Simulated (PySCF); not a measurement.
**Question.** Give a PBE0-D3(BJ)/def2-SVP geometry of `C[Si@H]1C[Si@@H](CCl)C1`.

**Answer.** 
Z-matrix in Å and degrees, rows numbered from 1:
```
C 
Si  1  1.8765
C   2  1.9062  1  113.19
Si  3  1.8932  2   87.54  1   102.60
C   4  1.8945  3  110.74  2  -100.54
Cl  5  1.7941  4  109.21  3   -63.96
C   4  1.9020  3   91.49  2    12.94
H   1  1.1011  2  110.89  3    68.40
H   1  1.1012  2  110.90  3   -51.45
H   1  1.1012  2  110.86  3  -171.44
H   2  1.4982  1  110.05  3  -129.61
H   3  1.1000  2  118.88  1   -16.73
H   3  1.1024  2  112.14  1  -144.38
H   4  1.4951  3  117.26  2   134.54
H   5  1.1002  4  111.78  3    55.04
H   5  1.1000  4  112.22  3   176.47
H   7  1.1032  2  111.55  1   145.25
H   7  1.1001  2  118.60  1    18.74
```

Si4 (SiH silicon) has angles from 91.5° to 117.3°. The 6 C–Si bonds span 1.876 Å (C1–Si2, drawn single) to 1.910 Å (Si2–C7, drawn single), a spread of 0.034 Å. The 4-membered ring Si2–C3–Si4–C7 has internal angles of 87.2° to 91.5°; it is puckered, 0.11 Å rms from its mean plane, widest ring torsion 13°. Si2 (SiH silicon) has angles from 90.9° to 114.6°.

Method used: PySCF 2.14.0, PBE0-D3(BJ)/def2-SVP geometry optimisation, gas phase.

Point group: C1 (no symmetry element, even within 0.4 Å). Stationary, but not proved a minimum. The numbers are those of one conformer (C3–Si4–C5–Cl6 -64°, C1–Si2–C3–Si4 103°, Si2–C3–Si4–C5 -101°, C3–Si4–C7–Si2 -13°, C1–Si2–C7–Si4 -103°).

Cost: the PBE0-D3(BJ)/def2-SVP geometry optimisation behind this (18 atoms in its input) took 4.5 min on one thread (processor not recorded).
